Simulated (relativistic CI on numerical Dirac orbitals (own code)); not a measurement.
## Level scheme of Sg11+

Computed by Dirac-Coulomb-Breit CI, orbitals from a KLI potential per configuration, a model potential for QED, unscaled Slater integrals (own radial code, finite nucleus).

Configuration list (outside the closed core [Xe] 4f14 5d10): 5f⁹6s²6p⁶, 5f¹¹6s²6p⁴, 5f¹⁰6s²6p⁵, 5f¹¹6s6p⁵, 5f¹¹6p⁶, 5f¹⁰6s6p⁶, 5f⁸6s²6p⁶7s, 5f¹⁰6p⁶7s. Levels of other configurations are missing.

```tsv
No.	Configuration	Term	J	E (cm⁻¹)	%	Landé g	Lifetime (s)	jj configuration (%)
1	5f¹¹6s²6p⁴	⁶K°	19/2	0.0	63	1.218		5f7/2^5 6p3/2^2 (90)
2	5f¹¹6s²6p⁴	⁴K°	17/2	8977.8	45	1.213	2.77e-01	5f7/2^5 6p3/2^2 (84)
3	5f¹¹6s²6p⁴	⁴I°	15/2	12824.3	51	1.195	3.11e+00	5f7/2^5 6p3/2^2 (87)
4	5f¹¹6s²6p⁴	⁴H°	13/2	13983.5	45	1.192	5.50e+02	5f7/2^5 6p3/2^2 (95)
5	5f¹¹6s²6p⁴	⁴G°	11/2	18891.7	29	1.155	3.41e+00	5f7/2^5 6p3/2^2 (89)
6	5f¹¹6s²6p⁴	²F°	7/2	21896.9	27	1.131		5f7/2^5 6p3/2^2 (95)
7	5f¹¹6s²6p⁴	⁴I°	15/2	22337.6	44	1.209	2.45e+00	5f7/2^5 6p3/2^2 (94)
8	5f¹¹6s²6p⁴	⁴H°	13/2	22391.9	42	1.203	5.29e-01	5f7/2^5 6p3/2^2 (89)
9	5f¹¹6s²6p⁴	⁴F°	9/2	25111.5	28	1.169	6.62e-01	5f7/2^5 6p3/2^2 (92)
10	5f¹¹6s²6p⁴	⁴G°	11/2	25700.9	38	1.216	1.33e+00	5f7/2^5 6p3/2^2 (85)
11	5f¹¹6s²6p⁴	⁴H°	13/2	28007.0	33	1.183	2.56e-02	5f7/2^5 6p3/2^2 (74)
12	5f¹¹6s²6p⁴	²D°	5/2	30011.1	24	1.267	1.14e+00	5f7/2^5 6p3/2^2 (95)
13	5f¹¹6s²6p⁴	²P°	1/2	31842.7	38	1.391		5f7/2^5 6p3/2^2 (96)
14	5f¹¹6s²6p⁴	⁴F°	9/2	33168.1	30	1.175	4.13e-01	5f7/2^5 6p3/2^2 (88)
15	5f¹¹6s²6p⁴	⁴G°	11/2	35172.5	23	1.183	1.28e-02	5f7/2^5 6p3/2^2 (66)
16	5f¹¹6s²6p⁴	⁴D°	7/2	35258.4	29	1.281	6.14e-02	5f7/2^5 6p3/2^2 (84)
17	5f¹¹6s²6p⁴	⁴I°	15/2	35336.5	46	1.156	3.59e-03	5f5/2^5 5f7/2^6 6p3/2^2 (59)
18	5f¹¹6s²6p⁴	⁶K°	17/2	35473.1	40	1.152	7.23e-04	5f5/2^5 5f7/2^6 6p3/2^2 (93)
19	5f¹¹6s²6p⁴	²F°	7/2	37125.4	23	1.083	2.21e-01	5f7/2^5 6p3/2^2 (77)
20	5f¹¹6s²6p⁴	²D°	5/2	37388.8	22	1.051	1.19e-01	5f7/2^5 6p3/2^2 (89)
21	5f¹¹6s²6p⁴	⁴D°	3/2	37781.9	24	1.198	3.49e-01	5f7/2^5 6p3/2^2 (89)
22	5f¹¹6s²6p⁴	⁶I°	15/2	39897.4	29	1.152	1.81e-03	5f5/2^5 5f7/2^6 6p3/2^2 (59)
23	5f¹¹6s²6p⁴	⁴I°	13/2	41413.2	22	1.147	1.65e-03	5f5/2^5 5f7/2^6 6p3/2^2 (80)
24	5f¹¹6s²6p⁴	²H°	11/2	43314.1	26	1.103	4.75e-03	5f5/2^5 5f7/2^6 6p3/2^2 (51)
25	5f¹¹6s²6p⁴	⁴F°	9/2	43972.5	28	1.197	2.39e-02	5f7/2^5 6p3/2^2 (66)
26	5f¹¹6s²6p⁴	²F°	7/2	44707.6	23	1.274	3.22e-02	5f7/2^5 6p3/2^2 (66)
27	5f¹¹6s²6p⁴	⁴H°	9/2	45019.6	30	1.076	2.37e-03	5f5/2^5 5f7/2^6 6p3/2^2 (80)
28	5f¹¹6s²6p⁴	²D°	5/2	46072.5	21	1.318	8.18e-02	5f7/2^5 6p3/2^2 (73)
29	5f¹¹6s²6p⁴	⁴F°	9/2	46960.5	29	1.154	1.31e-02	5f7/2^5 6p3/2^2 (59)
30	5f¹¹6s²6p⁴	⁴G°	11/2	47363.3	24	1.180	2.58e-03	5f5/2^5 5f7/2^6 6p3/2^2 (59)
31	5f¹¹6s²6p⁴	²D°	3/2	49855.4	19	1.246	5.81e-02	5f7/2^5 6p3/2^2 (76)
32	5f¹¹6s²6p⁴	⁴F°	9/2	50476.2	21	1.141	3.46e-03	5f5/2^5 5f7/2^6 6p3/2^2 (82)
33	5f¹¹6s²6p⁴	⁴D°	7/2	51278.1	20	1.092	2.82e-03	5f5/2^5 5f7/2^6 6p3/2^2 (89)
34	5f¹¹6s²6p⁴	²I°	13/2	52424.1	17	1.116	1.31e-03	5f5/2^5 5f7/2^6 6p3/2^2 (93)
35	5f¹¹6s²6p⁴	⁴I°	13/2	52724.8	23	1.188	2.21e-03	5f5/2^5 5f7/2^6 6p3/2^2 (89)
36	5f¹¹6s²6p⁴	²P°	1/2	53622.7	31	1.408	1.77e-02	5f7/2^5 6p3/2^2 (70)
37	5f¹¹6s²6p⁴	⁴G°	11/2	53934.4	26	1.128	1.67e-03	5f5/2^5 5f7/2^6 6p3/2^2 (65)
38	5f¹¹6s²6p⁴	²P°	3/2	54091.1	30	1.378	2.13e-02	5f7/2^5 6p3/2^2 (55)
39	5f¹¹6s²6p⁴	⁴G°	5/2	54493.3	21	0.926	3.33e-03	5f5/2^5 5f7/2^6 6p3/2^2 (86)
40	5f¹¹6s²6p⁴	²G°	9/2	54923.5	24	1.197	3.86e-03	5f5/2^5 5f7/2^6 6p3/2^2 (47)
41	5f¹¹6s²6p⁴	⁶G°	11/2	55442.2	22	1.183	1.38e-03	5f5/2^5 5f7/2^6 6p3/2^2 (76)
42	5f¹¹6s²6p⁴	⁴I°	15/2	55549.2	31	1.180	1.91e-03	5f5/2^5 5f7/2^6 6p3/2^2 (75)
43	5f¹¹6s²6p⁴	⁶P°	7/2	56229.1	19	1.278	2.70e-03	5f5/2^5 5f7/2^6 6p3/2^2 (78)
44	5f¹¹6s²6p⁴	²D°	5/2	56448.2	28	1.084	1.14e-02	5f7/2^5 6p3/2^2 (53)
45	5f¹¹6s²6p⁴	⁴G°	9/2	57332.2	18	1.100	1.84e-03	5f5/2^5 5f7/2^6 6p3/2^2 (58)
```

Energies count from the lowest computed level; ° marks odd parity; lifetimes are radiative, by E1, M1, E2, M2 decay to levels of this space only; some are left blank where a channel outside the calculation adds to the decay or the decay crosses a small, uncertain gap. Filled j subshells are mostly left out of the jj labels.

The mean weight of the leading LS term, summed over parents, in these 45 levels is 29 %, and that of the leading jj configuration (from the same eigenvectors) 78 %, so jj coupling describes them better and the LS labels are nominal.

At this charge energies of transitions that change n are usually good to better than 1 %, and those within a shell (Δn = 0) to a few per cent. Terms inside the open d or f shell come out 10 to 20 % too wide with unscaled integrals. Levels and lines within the n = 5 or 6 shells can be off by up to 10 % or somewhat more, and those that change n by about 2 %, since core polarisation is missing. The computed lowest level isn't the tabulated ground level, which NIST ASD gives as 5f9 6H°15/2.

LS names give the leading component of a level, which can be under half, so a name can repeat, a term be missing and a line seem to break the LS rules.

Run time: the calculation behind this took 2.1 s (wall time) on one thread (processor not recorded).
